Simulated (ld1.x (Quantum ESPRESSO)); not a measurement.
**Which change was made? (Po, TM)**

ld1.x (Quantum ESPRESSO) 7.5 input, shortened:

```
&input
   title='Po', zed=84., rel=1, dft='REVPBE', iswitch=3,
   config='[Xe] 4f14 5d10 6s2 6p3'
 /
 &inputp
   pseudotype=2, tm=.true., lloc=0,
   nlcc=.false.
 /
2
6P  2  1   3.00   0.00  2.45  2.45  0.0
6S  1  0   2.00   0.00  1.55  1.55  0.0
 &test
   configts(1)='6s2 6p3'
 /
```

Cutoffs, loose and tight: the cutoffs (Ry, on a coarse ladder) from which the occupation-weighted sum of valence levels, in a spherical-Bessel basis at the reference potential, stays within 10 and 1 mRy of its value at 400 Ry. They do not see the model core or the augmentation charge, which bear on the density cutoff. Test errors are all-electron minus pseudo excitation energies from the reference, over the configurations 6s2 6p4; 6s2 6p2; 6s2 6p1; 6s0 6p6; 6s1 6p4; 6s2 6p0; 6s2 6p4.3; variants that change the core or the reference have their own tests.

The base gives: outcome: generated; cutoff, loose: 50 Ry; cutoff, tight: 100 Ry; bound ghosts: d; largest test error (meV): +77.

Task: After one change the result is: outcome: generated; cutoff, loose: 50 Ry; cutoff, tight: 100 Ry; bound ghosts: d; largest test error (meV): -85. Which change was it?
A. reference 6s2 6p3.5
B. functional PBEsol
C. all radii scaled by about 1.27 (s 1.98, p 3.12 bohr)
D. wave 6p (bound): rc 2.45 bohr becomes 6p (bound): rc 1.70 bohr

Result: A. The others give: wave 6p (bound): rc 2.45 bohr becomes 6p (bound): rc 1.70 bohr → outcome: generated; cutoff, loose: 60 Ry; cutoff, tight: 140 Ry; bound ghosts: p, d; largest test error (meV): +254 | all radii scaled by about 1.27 (s 1.98, p 3.12 bohr) → outcome: generated; cutoff, loose: 30 Ry; cutoff, tight: 50 Ry; bound ghosts: d; largest test error (meV): -199 | functional PBEsol → outcome: generated; cutoff, loose: 50 Ry; cutoff, tight: 100 Ry; bound ghosts: d; largest test error (meV): +41.

Timing: 5 timed runs behind this needed 2 to 4.5 s of wall time each (median 2 s), on one thread (processor not recorded).
